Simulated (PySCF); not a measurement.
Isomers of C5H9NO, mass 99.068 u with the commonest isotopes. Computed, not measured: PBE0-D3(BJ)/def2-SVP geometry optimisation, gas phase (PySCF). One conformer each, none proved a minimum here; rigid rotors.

Problem. Order these by rotational constant A, largest first.
A. `[CH3:1]/[N:2]=[CH:3]/[CH:4]1[CH2:5][O:6][CH2:7]1` with N2–C3–C4–C5 -131°
B. `[CH3:1][C:2](=[O:3])[N:4]=[C:5]([CH3:6])[CH3:7]` with C1–C2–N4–C5 117°
C. `[O:1]=[C:2]1[CH2:3][CH2:4][CH2:5][CH2:6][NH:7]1` with O1–C2–C3–C4 161°, C2–C3–C4–C5 47°, C3–C4–C5–C6 -61°, C4–C5–C6–N7 49°

Solution. A (8991 MHz), B (4803 MHz), C (4622 MHz).

Problem. Order these by rotational constant B, smallest first.
A. `[CH3:1]/[N:2]=[CH:3]/[CH:4]1[CH2:5][O:6][CH2:7]1` with N2–C3–C4–C5 -131°
B. `[O:1]=[C:2]1[CH2:3][CH2:4][CH2:5][CH2:6][NH:7]1` with O1–C2–C3–C4 161°, C2–C3–C4–C5 47°, C3–C4–C5–C6 -61°, C4–C5–C6–N7 49°
C. `[CH3:1][C:2](=[O:3])[N:4]=[C:5]([CH3:6])[CH3:7]` with C1–C2–N4–C5 117°

Solution. A (1259 MHz), C (1680 MHz), B (2506 MHz).

Problem. Order these by radius of gyration √(Σ m r²/M), largest first.
A. `[CH3:1]/[N:2]=[CH:3]/[CH:4]1[CH2:5][O:6][CH2:7]1` with N2–C3–C4–C5 -131°
B. `[CH3:1][C:2](=[O:3])[N:4]=[C:5]([CH3:6])[CH3:7]` with C1–C2–N4–C5 117°
C. `[O:1]=[C:2]1[CH2:3][CH2:4][CH2:5][CH2:6][NH:7]1` with O1–C2–C3–C4 161°, C2–C3–C4–C5 47°, C3–C4–C5–C6 -61°, C4–C5–C6–N7 49°

Solution. A (2.106 Å), B (1.932 Å), C (1.743 Å).

```
       SMILES  point group  Ia (u·Å²)  Ib (u·Å²)  Ic (u·Å²)      κ  μa (D)  μb (D)  μc (D)
   O=C1CCCCN1           C1     109.34     201.64     290.79  -0.47    3.91    0.74    0.08
CC(=O)N=C(C)C           C1     105.23     300.79     333.25  -0.90    2.49    0.79    2.34
 C/N=C/C1COC1           Cs      56.21     401.53     420.92  -0.99    1.43    0.02    0.51
```

Timing: 3 timed runs behind this (PBE0-D3(BJ)/def2-SVP geometry optimisation; inputs of 16 atoms) took 39 to 55 s of wall time each, on one thread of Intel Xeon 6975P-C (where recorded). Some hosts were shared with other jobs.
